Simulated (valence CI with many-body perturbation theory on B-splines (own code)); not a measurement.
## Forbidden lines of Ac VII

Level of theory: valence CI with perturbative core correlation (CI+MBPT): five valence electrons over a frozen Dirac-Fock core [Xe] 4f14 5d10, a basis of 9 s, 9 p, 8 d, 6 f, 3 g, 1 h functions for each j, with the one-electron correlation potential Σ1 (screened to all orders), the two-electron term Σ2, the three-electron term Σ3, Breit, model QED; selected single and double excitations, second order for the rest, scaled by the run's own slope (own B-spline code, finite nucleus).

Against measured spectra of neutral and singly charged lanthanides and actinides this method errs by a few hundred cm⁻¹ within a configuration and by up to about 5,000 between configurations. No measured spectrum was set against this ion. As an estimate, levels hold to about 250 cm⁻¹ or 0.2 % of their energy and the worst to 1 %, as in measured heavy ions of charge 2 to 7; those with d or f electrons hold less well. Core correlation moves these levels by up to 12000 cm⁻¹, and in measured spectra 5 to 20 % of such shifts remained as error; rates that hang on mixing are uncertain with them. Among the levels kept, up to 470 cm⁻¹ of a level comes from second order outside the variational space, and about a tenth of that is noise between levels of different J, which matters for small intervals.

Lines 1 to 50 of 89 in falling wavelength, among levels below 277220 cm⁻¹, chosen from the decays that carry over 1 % of a level's rate. Wavelengths and rates use the calculated energies, so an error of 400 cm⁻¹ moves a line at 1127 nm by 4.5 % and its rate by three times that or more. Electric multipoles are in the length gauge, E1 and E2 with the static RPA response of the core. S is in atomic units (e²a₀⁴ for E2 and M2, e²a₀⁶ for E3), for M1 in squared Bohr magnetons. Weak lines are less certain than strong ones. Lines between different terms over intervals too small for the method are left out, as are lines whose strength nearly cancels. The highest levels of a list are the least certain.

Levels are named by their leading jj configuration (3d3/2^4 stands for four electrons in 3d with j = 3/2), which in mixed levels can hold well under half, so a name can repeat and another be missing. Letters in brackets count levels of one name in rising energy.

| λ vac (nm) | Upper | Lower | Type | A (s⁻¹) | S (a.u.) |
| --- | --- | --- | --- | --- | --- |
| 1127 | (5f7/2 6s^2 6p1/2 6p3/2) J=11/2 | (5f7/2 6s^2 6p1/2 6p3/2) J=9/2 [a] | M1 | 1.17e+01 | 7.42e+00 |
| 190.6 | (5f7/2 6s^2 6p3/2^2) J=9/2 | (5f7/2 6s^2 6p1/2 6p3/2) J=9/2 [c] | M1 | 1.63e+02 | 4.19e-01 |
| 189.4 | (5f7/2 6s^2 6p1/2 6p3/2) J=9/2 [a] | (5f7/2 6s^2 6p1/2^2) J=7/2 | M1 | 1.58e+03 | 3.98e+00 |
| 187.2 | (5f7/2 6s^2 6p1/2 6p3/2) J=7/2 [a] | (5f7/2 6s^2 6p1/2^2) J=7/2 | M1 | 1.68e+03 | 3.27e+00 |
| 186.0 | (5f5/2 6s^2 6p1/2 6p3/2) J=7/2 [a] | (5f5/2 6s^2 6p1/2^2) J=5/2 | M1 | 1.04e+03 | 1.99e+00 |
| 186.0 | (5f5/2 6s^2 6p1/2 6p3/2) J=7/2 [a] | (5f5/2 6s^2 6p1/2^2) J=5/2 | E2 | 3.13e+01 | 4.97e+00 |
| 181.4 | (5f5/2 6s^2 6p1/2 6p3/2) J=5/2 [a] | (5f5/2 6s^2 6p1/2^2) J=5/2 | M1 | 2.25e+03 | 2.98e+00 |
| 181.2 | (5f7/2 6s^2 6p1/2 6p3/2) J=9/2 [b] | (5f7/2 6s^2 6p1/2^2) J=7/2 | M1 | 6.56e+02 | 1.45e+00 |
| 181.2 | (5f7/2 6s^2 6p1/2 6p3/2) J=9/2 [b] | (5f7/2 6s^2 6p1/2^2) J=7/2 | E2 | 3.19e+01 | 5.56e+00 |
| 181.2 | (5f7/2 6s^2 6p3/2^2) J=11/2 | (5f7/2 6s^2 6p1/2 6p3/2) J=9/2 [c] | M1 | 7.52e+02 | 1.99e+00 |
| 176.4 | (5f7/2 6s^2 6p1/2 6p3/2) J=5/2 [a] | (5f7/2 6s^2 6p1/2^2) J=7/2 | M1 | 1.36e+03 | 1.66e+00 |
| 175.6 | (6s^2 6p1/2 6p3/2^2) J=3/2 | (6s^2 6p1/2^2 6p3/2) J=3/2 | M1 | 3.83e+03 | 3.07e+00 |
| 175.6 | (6s^2 6p1/2 6p3/2^2) J=3/2 | (6s^2 6p1/2^2 6p3/2) J=3/2 | E2 | 5.59e+01 | 3.33e+00 |
| 171.7 | (5f5/2 6s^2 6p3/2^2) J=9/2 | (5f7/2 6s^2 6p1/2 6p3/2) J=9/2 [c] | M1 | 6.56e+02 | 1.23e+00 |
| 171.4 | (6s^2 6p3/2^3) J=3/2 | (6s^2 6p1/2 6p3/2^2) J=1/2 | M1 | 9.85e+02 | 7.36e-01 |
| 169.8 | (5f7/2 6s^2 6p3/2^2) J=9/2 | (5f7/2 6s^2 6p1/2 6p3/2) J=11/2 | M1 | 5.55e+02 | 1.01e+00 |
| 169.8 | (5f7/2 6s^2 6p3/2^2) J=9/2 | (5f7/2 6s^2 6p1/2 6p3/2) J=7/2 [b] | M1 | 1.34e+03 | 2.43e+00 |
| 168.2 | (5f5/2 6s^2 6p1/2 6p3/2) J=3/2 [a] | (5f5/2 6s^2 6p1/2^2) J=5/2 | M1 | 2.49e+03 | 1.75e+00 |
| 166.6 | (5f7/2 6s^2 6p1/2 6p3/2) J=9/2 [a] | (5f5/2 6s^2 6p1/2^2) J=5/2 | E2 | 3.27e+01 | 3.75e+00 |
| 162.3 | (5f7/2 6s^2 6p3/2^2) J=11/2 | (5f7/2 6s^2 6p1/2 6p3/2) J=11/2 | M1 | 1.82e+03 | 3.46e+00 |
| 162.3 | (5f7/2 6s^2 6p3/2^2) J=11/2 | (5f7/2 6s^2 6p1/2 6p3/2) J=11/2 | E2 | 1.47e+02 | 1.77e+01 |
| 162.2 | (5f7/2 6s^2 6p1/2 6p3/2) J=11/2 | (5f7/2 6s^2 6p1/2^2) J=7/2 | E2 | 1.26e+02 | 1.52e+01 |
| 160.2 | (5f7/2 6s^2 6p1/2 6p3/2) J=9/2 [b] | (5f5/2 6s^2 6p1/2^2) J=5/2 | E2 | 5.74e+01 | 5.41e+00 |
| 153.3 | (6s^2 6p1/2 6p3/2^2) J=5/2 | (6s^2 6p1/2^2 6p3/2) J=3/2 | M1 | 7.05e+02 | 5.65e-01 |
| 153.3 | (6s^2 6p1/2 6p3/2^2) J=5/2 | (6s^2 6p1/2^2 6p3/2) J=3/2 | E2 | 2.64e+02 | 1.20e+01 |
| 153.0 | (5f7/2 6s^2 6p3/2^2) J=9/2 | (5f7/2 6s^2 6p1/2 6p3/2) J=9/2 [b] | M1 | 1.41e+03 | 1.87e+00 |
| 148.9 | (5f7/2 6s^2 6p3/2^2) J=9/2 | (5f7/2 6s^2 6p1/2 6p3/2) J=7/2 [a] | M1 | 9.48e+02 | 1.16e+00 |
| 147.6 | (5f7/2 6s^2 6p3/2^2) J=9/2 | (5f7/2 6s^2 6p1/2 6p3/2) J=9/2 [a] | M1 | 3.12e+02 | 3.72e-01 |
| 146.8 | (5f7/2 6s^2 6p3/2^2) J=11/2 | (5f7/2 6s^2 6p1/2 6p3/2) J=9/2 [b] | M1 | 1.84e+02 | 2.59e-01 |
| 146.8 | (5f7/2 6s^2 6p3/2^2) J=11/2 | (5f7/2 6s^2 6p1/2 6p3/2) J=9/2 [b] | E2 | 1.45e+02 | 1.06e+01 |
| 143.1 | (5f7/2 6s^2 6p3/2^2) J=11/2 | (5f7/2 6s^2 6p1/2 6p3/2) J=7/2 [a] | E2 | 9.06e+01 | 5.82e+00 |
| 141.8 | (5f7/2 6s^2 6p3/2^2) J=11/2 | (5f7/2 6s^2 6p1/2 6p3/2) J=9/2 [a] | M1 | 2.05e+03 | 2.60e+00 |
| 141.0 | (6s^2 6p3/2^3) J=3/2 | (6s^2 6p1/2 6p3/2^2) J=5/2 | M1 | 1.58e+03 | 6.55e-01 |
| 141.0 | (6s^2 6p3/2^3) J=3/2 | (6s^2 6p1/2 6p3/2^2) J=5/2 | E2 | 8.14e+02 | 1.62e+01 |
| 140.6 | (5f5/2 6s^2 6p3/2^2) J=9/2 | (5f7/2 6s^2 6p1/2 6p3/2) J=9/2 [b] | M1 | 5.83e+02 | 6.00e-01 |
| 140.2 | (5f5/2 6s^2 6p3/2^2) J=5/2 | (5f5/2 6s^2 6p1/2 6p3/2) J=5/2 [a] | M1 | 2.58e+03 | 1.58e+00 |
| 136.0 | (5f5/2 6s^2 6p3/2^2) J=9/2 | (5f7/2 6s^2 6p1/2 6p3/2) J=9/2 [a] | M1 | 8.25e+02 | 7.69e-01 |
| 128.5 | (6s^2 6p1/2 6p3/2^2) J=1/2 | (6s^2 6p1/2^2 6p3/2) J=3/2 | M1 | 3.46e+03 | 5.44e-01 |
| 128.5 | (6s^2 6p1/2 6p3/2^2) J=1/2 | (6s^2 6p1/2^2 6p3/2) J=3/2 | E2 | 4.20e+02 | 2.63e+00 |
| 126.2 | (6s^2 6p3/2^3) J=3/2 | (6s^2 6p1/2 6p3/2^2) J=3/2 | M1 | 7.06e+03 | 2.11e+00 |
| 126.2 | (6s^2 6p3/2^3) J=3/2 | (6s^2 6p1/2 6p3/2^2) J=3/2 | E2 | 2.31e+02 | 2.64e+00 |
| 125.3 | (5f5/2 6s^2 6p3/2^2) J=9/2 | (5f5/2 6s^2 6p1/2 6p3/2) J=7/2 [a] | M1 | 2.77e+03 | 2.02e+00 |
| 88.50 | (5f5/2 6s^2 6p1/2 6p3/2) J=5/2 [a] | (6s^2 6p1/2 6p3/2^2) J=1/2 | E2 | 2.54e+02 | 7.39e-01 |
| 85.22 | (5f5/2 6s^2 6p1/2 6p3/2) J=3/2 [a] | (6s^2 6p1/2 6p3/2^2) J=1/2 | E2 | 2.74e+02 | 4.39e-01 |
| 80.49 | (5f5/2 6s^2 6p1/2 6p3/2) J=7/2 [a] | (6s^2 6p1/2 6p3/2^2) J=5/2 | E2 | 2.63e+01 | 6.35e-02 |
| 79.62 | (5f5/2 6s^2 6p1/2 6p3/2) J=5/2 [a] | (6s^2 6p1/2 6p3/2^2) J=5/2 | E2 | 6.03e+02 | 1.03e+00 |
| 76.62 | (5f7/2 6s^2 6p1/2 6p3/2) J=9/2 [a] | (6s^2 6p1/2 6p3/2^2) J=5/2 | E2 | 6.42e+02 | 1.51e+00 |
| 75.46 | (5f5/2 6s^2 6p1/2 6p3/2) J=7/2 [a] | (6s^2 6p1/2 6p3/2^2) J=3/2 | E2 | 4.02e+01 | 7.02e-02 |
| 75.24 | (5f7/2 6s^2 6p1/2 6p3/2) J=9/2 [b] | (6s^2 6p1/2 6p3/2^2) J=5/2 | E2 | 8.69e+01 | 1.87e-01 |
| 74.31 | (5f5/2 6s^2 6p3/2^2) J=1/2 | (6s^2 6p3/2^3) J=3/2 | E2 | 3.81e+03 | 1.54e+00 |

Run time: the run behind this took 12 min (wall time) on one thread of Intel Xeon at 2.3 GHz. The host was shared, so the time is rough.
